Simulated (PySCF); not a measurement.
# Löwdin shares of the frontier orbitals

TiF4(bpy), C10H8F4N2Ti (singlet state).
Cartesian coordinates in Å at the PBE0-D3(BJ)/def2-SVP level; atoms count from 1:
```
atom  x, y, z in Å
Ti1   -1.7258   -1.7524    0.0095
F2    -1.4508   -1.4709    1.7541
F3    -1.4749   -1.5033   -1.7426
N4     0.5032   -1.3634   -0.0080
C5     1.3630   -2.3763   -0.0153
C6     2.7405   -2.1730   -0.0174
C7     3.2153   -0.8654   -0.0109
C8     2.3061    0.1878   -0.0034
C9     0.9392   -0.0981   -0.0026
C10   -0.1168    0.9399    0.0008
C11    0.1453    2.3115    0.0080
C12   -0.9241    3.2018    0.0077
C13   -2.2233    2.7048    0.0002
C14   -2.4029    1.3240   -0.0062
N15   -1.3746    0.4827   -0.0061
H16    0.9147   -3.3736   -0.0181
H17    3.4195   -3.0270   -0.0236
H18    4.2884   -0.6626   -0.0117
H19    2.6608    1.2183    0.0011
H20    1.1693    2.6844    0.0141
H21   -0.7399    4.2783    0.0135
H22   -3.0888    3.3688   -0.0004
H23   -3.3920    0.8582   -0.0103
F24   -3.4637   -1.4442    0.0161
F25   -1.3979   -3.4866    0.0223
```

Level of theory: TDDFT CAM-B3LYP/def2-SVPD, vertical, gas phase, core orbitals frozen in the response (PySCF 2.14.0, density-fitted response routines).

Frontier orbitals with the atoms that hold most of them (Löwdin shares over 4%, at most four atoms; ? is withheld):

```json
{"orbital": "HOMO-3", "ε (eV)": "-10.47", "atoms": "N4 13%, C7 13%, C12 12%, N15 12%"}
{"orbital": "HOMO-2", "ε (eV)": "-10.44", "atoms": "N15 19%, N4 17%, F3 8%, C14 6%"}
{"orbital": "HOMO-1", "ε (eV)": "-10.44", "atoms": "N15 14%, N4 13%, C11 8%, C8 8%"}
{"orbital": "HOMO", "ε (eV)": "-9.02", "atoms": "C13 12%, C6 12%, C11 10%, C8 10%"}
{"orbital": "LUMO", "ε (eV)": "?", "atoms": "?"}
{"orbital": "LUMO+1", "ε (eV)": "-0.77", "atoms": "C5 11%, C14 11%, C8 11%, C11 11%"}
{"orbital": "LUMO+2", "ε (eV)": "-0.44", "atoms": "Ti1 12%, C12 10%, C7 10%, N15 8%"}
```

(1) Give the leading atoms of the LUMO.

(2) What is the LUMO energy, and the HOMO–LUMO gap?

## Answers

(1) C9 (bonded to 2 C and N) 12%; C10 (bonded to 2 C and N) 12%; N4 (bonded to 2 C and Ti) 10%; N15 (bonded to 2 C and Ti) 10%. By element: carbon 23% or more, nitrogen 20%.

(2) ε(LUMO) = -1.63 eV; the gap is 7.39 eV (0.2715 hartree).

Within 0.005 eV of a neighbour in this list lie HOMO-2/HOMO-1 (point group found: C2v); within a degenerate set the shares of single atoms can hang on how the components are chosen.

Question: How does S1 compare with the orbital gap of 7.39 eV?

Answer: S1 is at 4.71 eV (f = 0.376), 2.68 eV below the gap, made of HOMO→LUMO (87%). Without the coupling terms of the response equations the lowest excitation would equal the gap.

For S1 the Löwdin share of titanium is at most 11% in HOMO and at most 10% in LUMO.

Next come S2 at 5.37 eV (f 0.013), HOMO-2→LUMO (50%), HOMO-1→LUMO (23%), HOMO→LUMO+1 (13%); S3 at 5.38 eV (f 0.056), HOMO→LUMO+1 (54%), HOMO-3→LUMO (16%), HOMO-2→LUMO (11%); S4 at 5.41 eV (f 0.0047), HOMO→LUMO+2 (43%), HOMO-1→LUMO (26%), HOMO-2→LUMO (13%); S5 at 5.62 eV (f 0.0048), HOMO-4→LUMO (84%).

Löwdin shares depend on the basis, the more so with diffuse functions.

Cost: the TDDFT CAM-B3LYP/def2-SVPD run behind this (25 atoms in its input) needed 3.9 min on 2 threads of Intel Xeon 6975P-C, with a peak memory of 4.3 GiB. The host was shared, so the time is rough.
